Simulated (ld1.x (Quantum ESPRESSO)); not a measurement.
## Scattering properties, PAW potential for N (Z = 7)

- Element: N
- Generator: ld1.x (Quantum ESPRESSO) 7.5
- Type: PAW
- Functional: PBE
- Relativity: scalar-relativistic
- Frozen core: [He]
- Valence charge: 5
- Reference configuration: 2s2 2p1.5 (charge +1.5)
- Partial waves: 2s (bound): rcut 0.60, rcutus 0.85 bohr; 2s channel at -2 Ry: rcut 0.60, rcutus 0.85 bohr; 2p (bound): rcut 1.55, rcutus 2.20 bohr; 2p channel at -1 Ry: rcut 1.55, rcutus 2.20 bohr
- Local potential: all-electron potential smoothed inside 1.05 bohr (lloc = -1)
- Core correction: Bessel-smoothed model core inside 0.75 bohr
- Augmentation charge: GAUSS, radius 0.60 bohr

The phase is arctan(r·u′/u) with u = r·R(r), unwrapped; energies in Ry, scanned from -5 to 5 Ry. A pole is an energy at which the radial function vanishes at the test radius. The pseudo phase is shifted by a multiple of π to meet the all-electron one at the reference energy, and phase errors are pseudo minus all-electron; the curves can meet again beyond the range given. Levels narrower than the energy grid can be missing from the lists of poles.

```csv
channel,radius (bohr),reference energy (Ry),"poles, all-electron","poles, pseudo",unbroken range about the reference energy with phases within 0.05 rad,phase error 1 Ry above the reference energy (rad)
s,2.39,-2.98,"-2.76, 3.87","-2.76, 3.86",the whole range,-0.000
p,2.39,-2.11,"-1.88, 3.71","-1.88, 0.02",below -0.5,-0.001
```

The ghost test of this file was not conclusive. Its overlap operator is not positive definite in a basis up to 400 Ry (lowest eigenvalue p -0.70), so the file is unfit for use: the generalised eigenproblem breaks down once the basis is large enough, and its test numbers describe a broken file.

Phases in the p channel:

```json
{"E (Ry)": "-5.00", "all-electron": "1.349", "pseudo": "1.320"}
{"E (Ry)": "-4.48", "all-electron": "1.329", "pseudo": "1.300"}
{"E (Ry)": "-3.96", "all-electron": "1.301", "pseudo": "1.272"}
{"E (Ry)": "-3.44", "all-electron": "1.257", "pseudo": "1.228"}
{"E (Ry)": "-2.92", "all-electron": "1.164", "pseudo": "1.133"}
{"E (Ry)": "-2.40", "all-electron": "0.642", "pseudo": "0.598"}
{"E (Ry)": "-1.88", "all-electron": "-1.568", "pseudo": "-1.572"}
{"E (Ry)": "-1.36", "all-electron": "-1.784", "pseudo": "-1.787"}
{"E (Ry)": "-0.84", "all-electron": "-1.905", "pseudo": "-1.907"}
{"E (Ry)": "-0.32", "all-electron": "-2.065", "pseudo": "-2.295"}
{"E (Ry)": "0.20", "all-electron": "-2.395", "pseudo": "-4.885"}
{"E (Ry)": "0.72", "all-electron": "-3.237", "pseudo": "-5.061"}
{"E (Ry)": "1.24", "all-electron": "-4.073", "pseudo": "-5.184"}
{"E (Ry)": "1.76", "all-electron": "-4.395", "pseudo": "-5.337"}
{"E (Ry)": "2.28", "all-electron": "-4.539", "pseudo": "-5.563"}
{"E (Ry)": "2.80", "all-electron": "-4.622", "pseudo": "-5.914"}
{"E (Ry)": "3.32", "all-electron": "-4.678", "pseudo": "-6.389"}
{"E (Ry)": "3.84", "all-electron": "-4.723", "pseudo": "-6.832"}
{"E (Ry)": "4.36", "all-electron": "-4.762", "pseudo": "-7.132"}
{"E (Ry)": "4.88", "all-electron": "-4.801", "pseudo": "-7.318"}
```

The calculation behind this took 0.72 s on one thread (processor not recorded).
